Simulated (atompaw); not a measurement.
Building the PAW (atompaw) potential for Th (Z = 90) (PBE, scalar-relativistic).

| Quantity | Value |
| --- | --- |
| Element | thorium (Th) |
| Generator | atompaw 4.2.0.5 |
| Type | PAW |
| Functional | PBE |
| Relativity | scalar-relativistic |
| Frozen core | [Xe] 4f14 5d10 |
| Valence charge | 12 |
| Reference configuration | 5f0 6s2 6p6 6d2 7s2 7p0 |
| Partial waves | 6s (bound): rc 1.90 bohr; 7s (bound): rc 2.80 bohr; 6p (bound): rc 3.00 bohr; 7p (bound, empty): rc 3.00 bohr; 6d (bound): rc 3.00 bohr; 6d channel at 3.3 Ry: rc 3.00 bohr; 5f (bound, empty): rc 1.35 bohr; 5f channel at 2.55 Ry: rc 3.00 bohr |
| Local potential | bessel scheme, radius 2.85 bohr |
| Core correction | smooth core density matched at 2.95 bohr |
| Augmentation charge | sinc compensation charge, radius 2.85 bohr; PAW radius 3.00 bohr; waves and projectors: modrrkj vanderbiltortho |

What the tests gave:

* Cutoffs needed: 12 Ry and 18 Ry (the cutoffs (Ry, on a coarse ladder) from which the occupation-weighted sum of valence levels, in a spherical-Bessel basis at the reference potential, stays within 10 and 1 mRy of its value at 400 Ry) The cutoffs count occupied waves only; the empty 5f level needs 55 Ry at the loose tolerance.
* Ghost test: no extra level below or beside the all-electron valence levels (s, p, d, f tested) (spherical-Bessel basis up to 400 Ry, 20 bohr box)
* Lowest eigenvalue of the overlap operator: 0.23 (s channel)
* Overlap eigenvalues printed by atompaw (projector basis): 0.18, 0.319, 1.27, 1.82, 3.13, 18.6, 28.7, 52.8
* Share of each valence orbital outside the PAW sphere: 6s 1 %, 7s 79 %, 6p 5 %, 7p 95 %, 6d 46 %, 5f 6 %

Generation and tests took about 15 s on one core of a shared server CPU.
